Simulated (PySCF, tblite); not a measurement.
Isomers of C5H9N3Si. Calculated harmonic vibrations of the isolated species, GFN2-xTB (tblite), most abundant isotopes, no scaling. The method is semi-empirical: single wavenumbers can be off by several per cent or more. Modes of hydrogen on silicon can be 10 to 20 % off. One conformer each.

Electronic energies: PBE0/pcSseg-1 single points on the GFN2-xTB geometries (PySCF, gas phase).

```csv
SMILES,"electronic energy, lowest = 0 (kcal/mol)"
CN[SiH2]c1ncccn1,0.0
CN[SiH2]c1cccnn1,23.1
[SiH3]c1cnnn1C1CC1,46.5
CN[SiH2]c1cnccn1,5.4
[SiH3]n1nncc1C1CC1,36.7
```

Question: How do GFN2-xTB zero-point energies change the relative energies?

Answer: 
```
            SMILES  ZPE (kcal/mol)  of it from modes above 1550 cm⁻¹  electronic (kcal/mol)  with ZPE, lowest = 0 (kcal/mol)  lowest mode (cm⁻¹)  rings
  CN[SiH2]c1ncccn1            83.6                              39.2                    0.0                              0.0                  37      1
  CN[SiH2]c1cnccn1            83.7                              39.4                    5.4                              5.4                  9i      1
  CN[SiH2]c1cccnn1            83.6                              37.2                   23.1                             23.1                  23      1
[SiH3]n1nncc1C1CC1            83.4                              36.5                   36.7                             36.5                  42      2
[SiH3]c1cnnn1C1CC1            83.3                              36.4                   46.5                             46.2                  18      2
```

The zero-point energies span 0.4 kcal/mol, from `[SiH3]c1cnnn1C1CC1` to `CN[SiH2]c1cnccn1`. Slightly imaginary modes are left out of the zero-point energy: `CN[SiH2]c1cnccn1` 9.3i cm⁻¹. The order is unchanged.

Question: And how do the electronic energies of GFN2-xTB itself compare?

Answer: `CN[SiH2]c1ncccn1` 0.0; `CN[SiH2]c1cnccn1` 4.9; `CN[SiH2]c1cccnn1` 19.8; `[SiH3]n1nncc1C1CC1` 5.7; `[SiH3]c1cnnn1C1CC1` 23.2 kcal/mol, lowest = 0. Against the energies above, taken from the same isomer `CN[SiH2]c1ncccn1`, the largest difference is 31.0 kcal/mol.

Wall-clock times with 18 atoms in the input, where recorded: PBE0/pcSseg-1 NMR shielding in PySCF (5 runs), 31 s to 2.7 min each. They ran on one thread of various Arm Neoverse processors (where recorded). Some hosts were shared with other jobs.
